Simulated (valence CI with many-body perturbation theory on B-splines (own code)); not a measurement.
**Mt6+: electric-dipole lines**

Method: relativistic CI+MBPT: three valence electrons over a frozen Dirac-Fock core [Rn] 5f14, radial functions for each j: 7 s, 7 p, 8 d, 6 f, 4 g, 1 h, with the one-electron correlation potential Σ1, the two-electron term Σ2, the three-electron term Σ3, Breit, model QED; selected CI, second order for the rest (own B-spline code, finite nucleus).

No measured levels were compared; by estimate terms of the open shell hold to 2 to 4 % of their energy, and close levels can change places; different configurations can be misplaced against each other by 1,000 to 8,000 cm⁻¹. The list stops below the first excitations out of the core. The start configuration was taken from a lighter ion of the sequence.

Lines 1 to 50 of 562 in falling wavelength, among levels below 260180 cm⁻¹, chosen from the strongest by gf and those to the six lowest levels. Wavelengths and rates use the calculated energies, so an error of 2000 cm⁻¹ moves a line at 1922 Å by 3.8 % and its rate by three times that or more. Electric multipoles are in the length gauge, E1 and E2 with the static RPA response of the core. Weak lines are less certain than strong ones. Lines between different terms over intervals too small for the method are left out, as are lines whose strength nearly cancels. Where a level lies close to another of its J and parity, the split of strength between their lines is uncertain. The highest levels of a list are the least certain.

Levels are named by their leading jj configuration (3d3/2^4 stands for four electrons in 3d with j = 3/2), which in mixed levels can hold well under half, so a name can repeat and another be missing. Letters in brackets count levels of one name in rising energy.

```csv
λ vac (Å),Upper,Lower,A (s⁻¹),S (a.u.) with core polarisation,S without
1922,(6d3/2^2 7p1/2) J=5/2,(6d3/2 6d5/2 7s) J=5/2 [a],5.89e+06,1.24e-01,1.71e-01
1900,(6d3/2^2 7p1/2) J=1/2,(6d3/2 6d5/2 7s) J=1/2,1.97e+07,1.33e-01,1.84e-01
1799,(6d3/2 6d5/2 7p1/2) J=9/2,(6d5/2^2 7s) J=7/2,3.07e+06,8.83e-02,1.22e-01
1645,(6d3/2^2 7p1/2) J=3/2,(6d3/2 6d5/2 7s) J=5/2 [a],1.27e+07,1.12e-01,1.53e-01
1616,(6d3/2^2 7p3/2) J=5/2,(6d3/2 7s^2) J=3/2,1.31e+07,1.64e-01,2.31e-01
1561,(6d3/2 6d5/2 7p1/2) J=9/2,(6d5/2^2 7s) J=9/2,1.24e+07,2.32e-01,3.26e-01
1505,(6d3/2 7s 7p1/2) J=3/2 [a],(6d3/2 7s^2) J=3/2,3.98e+07,2.68e-01,3.82e-01
1499,(6d5/2 7s 7p1/2) J=5/2,(6d5/2 7s^2) J=5/2,4.98e+07,4.97e-01,7.07e-01
1497,(6d3/2 6d5/2 7p1/2) J=3/2 [a],(6d3/2 6d5/2 7s) J=1/2,3.49e+07,2.31e-01,3.25e-01
1480,(6d3/2 6d5/2 7p1/2) J=5/2 [a],(6d3/2 6d5/2 7s) J=7/2 [b],1.70e+07,1.63e-01,2.26e-01
1463,(6d3/2 6d5/2 7p1/2) J=5/2 [a],(6d3/2 6d5/2 7s) J=3/2 [b],3.67e+07,3.40e-01,4.78e-01
1448,(6d3/2 6d5/2 7p1/2) J=1/2,(6d3/2 6d5/2 7s) J=1/2,6.88e+07,2.06e-01,2.89e-01
1447,(6d3/2 6d5/2 7p3/2) J=3/2 [b],(6d5/2 7s^2) J=5/2,1.32e+07,7.88e-02,1.14e-01
1420,(6d3/2 6d5/2 7p3/2) J=7/2 [c],(6d5/2 7s^2) J=5/2,4.05e+07,4.59e-01,6.57e-01
1408,(6d3/2 6d5/2 7p1/2) J=7/2 [a],(6d3/2 6d5/2 7s) J=5/2 [b],8.36e+07,9.20e-01,1.29e+00
1346,(6d3/2 7s 7p1/2) J=1/2,(6d3/2 7s^2) J=3/2,1.16e+08,2.80e-01,3.93e-01
1346,(6d3/2 6d5/2 7p3/2) J=5/2 [c],(6d5/2 7s^2) J=5/2,1.23e+07,8.87e-02,1.27e-01
1345,(6d3/2 6d5/2 7p1/2) J=3/2 [a],(6d3/2 6d5/2 7s) J=3/2 [b],2.43e+07,1.17e-01,1.62e-01
1343,(6d5/2^2 7p1/2) J=3/2,(6d5/2^2 7s) J=3/2,6.54e+07,3.13e-01,4.40e-01
1340,(6d3/2 7s 7p1/2) J=5/2,(6d3/2 7s^2) J=3/2,2.34e+08,1.67e+00,2.38e+00
1336,(6d3/2^2 7p1/2) J=5/2,(6d3/2^2 7s) J=5/2,2.21e+08,1.56e+00,2.19e+00
1334,(6d3/2 6d5/2 7p1/2) J=3/2 [b],(6d3/2 6d5/2 7s) J=1/2,1.76e+08,8.25e-01,1.15e+00
1331,(6d5/2^2 7p1/2) J=5/2,(6d5/2^2 7s) J=3/2,2.84e+08,1.99e+00,2.78e+00
1331,(6d3/2 6d5/2 7p1/2) J=7/2 [a],(6d3/2 6d5/2 7s) J=9/2,1.77e+07,1.64e-01,2.34e-01
1319,(6d3/2 6d5/2 7p3/2) J=5/2 [d],(6d5/2 7s^2) J=5/2,3.62e+07,2.46e-01,3.53e-01
1318,(6d3/2 7s 7p1/2) J=3/2 [b],(6d3/2 7s^2) J=3/2,1.60e+08,7.22e-01,1.03e+00
1305,(6d3/2 6d5/2 7p1/2) J=1/2,(6d3/2 6d5/2 7s) J=3/2 [b],1.91e+08,4.19e-01,5.90e-01
1298,(6d3/2 6d5/2 7p1/2) J=9/2,(6d3/2 6d5/2 7s) J=7/2 [b],3.70e+08,4.00e+00,5.58e+00
1297,(6d5/2 7s 7p1/2) J=7/2,(6d5/2 7s^2) J=5/2,1.93e+08,1.66e+00,2.37e+00
1286,(6d3/2 6d5/2 7p1/2) J=5/2 [a],(6d3/2 6d5/2 7s) J=3/2 [a],1.39e+07,8.74e-02,1.22e-01
1284,(6d3/2 6d5/2 7p1/2) J=3/2 [a],(6d3/2 6d5/2 7s) J=5/2 [b],2.52e+08,1.05e+00,1.48e+00
1275,(6d5/2^2 7p1/2) J=7/2,(6d5/2^2 7s) J=7/2,2.27e+08,1.86e+00,2.60e+00
1273,(6d3/2 6d5/2 7p1/2) J=5/2 [b],(6d3/2 6d5/2 7s) J=3/2 [b],2.05e+08,1.25e+00,1.74e+00
1268,(6d3/2 7s 7p1/2) J=1/2,(6d5/2^2 7s) J=1/2,2.97e+08,5.97e-01,8.46e-01
1254,(6d3/2^2 7p3/2) J=5/2,(6d5/2^2 7s) J=3/2,4.46e+07,2.60e-01,3.63e-01
1254,(6d5/2^2 7p1/2) J=1/2,(6d3/2 7s^2) J=3/2,4.92e+07,9.57e-02,1.38e-01
1249,(6d3/2 6d5/2 7p1/2) J=7/2 [a],(6d3/2 6d5/2 7s) J=5/2 [a],2.33e+08,1.79e+00,2.51e+00
1241,(6d5/2^2 7p1/2) J=9/2,(6d5/2^2 7s) J=7/2,4.43e+08,4.18e+00,5.84e+00
1239,(6d3/2 6d5/2 7p1/2) J=7/2 [b],(6d3/2 6d5/2 7s) J=7/2 [b],3.02e+08,2.27e+00,3.18e+00
1236,(6d3/2 6d5/2 7p1/2) J=5/2 [a],(6d3/2 6d5/2 7s) J=5/2 [a],2.46e+08,1.37e+00,1.93e+00
1225,(6d3/2^2 7p3/2) J=3/2 [b],(6d3/2 7s^2) J=3/2,8.51e+07,3.09e-01,4.41e-01
1222,(6d3/2^2 7p1/2) J=5/2,(6d3/2^2 7s) J=3/2,5.49e+08,2.96e+00,4.17e+00
1217,(6d3/2 6d5/2 7p1/2) J=5/2 [b],(6d3/2 6d5/2 7s) J=5/2 [b],2.43e+08,1.30e+00,1.81e+00
1212,(6d3/2 6d5/2 7p1/2) J=3/2 [b],(6d3/2 6d5/2 7s) J=3/2 [b],1.85e+08,6.49e-01,9.02e-01
1210,(6d3/2 6d5/2 7p1/2) J=7/2 [a],(6d5/2^3) J=5/2,4.08e+07,2.85e-01,3.98e-01
1204,(6d3/2^2 7p1/2) J=1/2,(6d3/2^2 7s) J=1/2,9.27e+08,1.60e+00,2.24e+00
1197,(6d3/2^2 7p1/2) J=3/2,(6d3/2^2 7s) J=5/2,5.65e+08,1.91e+00,2.66e+00
1194,(6d3/2 6d5/2 7p1/2) J=3/2 [a],(6d3/2 6d5/2 7s) J=3/2 [a],2.16e+08,7.27e-01,1.02e+00
1186,(6d3/2 7s 7p1/2) J=3/2 [a],(6d5/2^2 7s) J=3/2,1.84e+07,6.06e-02,8.60e-02
1186,(6d5/2^2 7p1/2) J=1/2,(6d5/2^2 7s) J=1/2,6.08e+08,1.00e+00,1.40e+00
```

The run behind this took 98 s on one thread of Arm Neoverse V1. The host was shared with other jobs, which can slow a run.
